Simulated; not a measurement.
Species: neutral radon. Configuration: [Rn].

All-electron calculation, scalar-relativistic Kohn-Sham, LDA (Slater exchange, VWN5 correlation), spin-unpolarised, spherical densities, finite nucleus; Fermi nuclear charge, rms radius 5.6915 fm. Program: a radial shooting solver on a logarithmic mesh with Libxc functionals.

Energy parts (eV):
total: -640426.06
kinetic: 733616.69
electron-nucleus: -1606522.92
Hartree: 243564.75
exchange-correlation: -11084.58

Orbitals (lengths in bohr, moments of r in powers of bohr):
orbital  occ.  eigenvalue (eV)      <r^2>       <r^4>
1s          2        -98476.74  0.0003157   2.790e-07
2s          2        -17935.77   0.004758  0.00003944
2p          6        -15222.29   0.004121  0.00003378
3s          2        -4398.619    0.03052    0.001403
3p          6        -3630.986    0.03199    0.001601
3d         10        -2892.325    0.02653    0.001229
4s          2        -1047.723     0.1438     0.02967
4p          6        -796.2026     0.1657     0.04025
4d         10        -519.1997     0.1834     0.05240
4f         14        -217.0621     0.1963     0.07194
5s          2        -201.6295     0.6607      0.6198
5p          6        -127.8788     0.8521       1.058
5d         10         -46.4107      1.329       2.823
6s          2         -22.1415      3.890       22.82
6p          6          -7.8944      7.033       81.81
7s          0          -0.7411      47.00        4080

The highest occupied level is 6p at -7.894 eV. The density falls to 0.001 e/bohr^3 at r = 4.57 bohr.

Timing: the run behind this took 0.19 s of wall time on one thread (processor not recorded).
